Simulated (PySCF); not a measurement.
## How ionic is MPb along the halogens?

PBE0 in PySCF with def2-SVP on every atom (core potentials on I, Pb, At), for the lowest determinant that a PBE0 search found; no spin–orbit coupling. A negative dipole means M(+)Pb(−).

```tsv
M	state (unpaired electrons)	Re (Å)	μ (D)
F	doublet (π ↑)	2.065	3.46
Cl	doublet (π ↑)	2.490	3.58
Br	doublet (π ↑)	2.632	3.57
I	doublet (π ↑)	2.823	3.39
At	doublet (π ↑)	2.903	2.97
```

**Question.** Give the ionic character |μ|/(e·Re) of each, with 1 e·Å = 4.803 D, and the positive end.

**Answer.** PbF 35 % (Pb positive), PbCl 30 % (Pb positive), PbBr 28 % (Pb positive), PbI 25 % (Pb positive), AtPb 21 % (Pb positive). Lone pairs and polarisation enter μ too, so this number is only a rough measure of charge transfer.

Spin–orbit coupling is left out, which matters for elements this heavy, above all for dissociation energies. States were picked by a PBE0 search and need not be the measured ground states.
